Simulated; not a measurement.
The gradient vanishes at this geometry of TiCl4.

```xyz
5

Ti     0.0455    -0.3023    -0.1563
Cl     1.8688    -0.6840    -1.3197
Cl     0.3722     0.9647     1.8107
Cl    -0.8049     1.8947    -0.3364
Cl    -1.4816    -1.8731     0.0016
```
Charge 0, spin multiplicity 3.

Question: A frequency calculation with r2SCAN/def2-TZVP, unrestricted follows. What does it show?

Answer: Minimum. Modes (cm⁻¹): 60, 90, 91, 94, 215, 304 (the lowest ones). At this level the state lies 287.5 kJ/mol above the end found at multiplicity 1. At this point <S²> = 2.01.
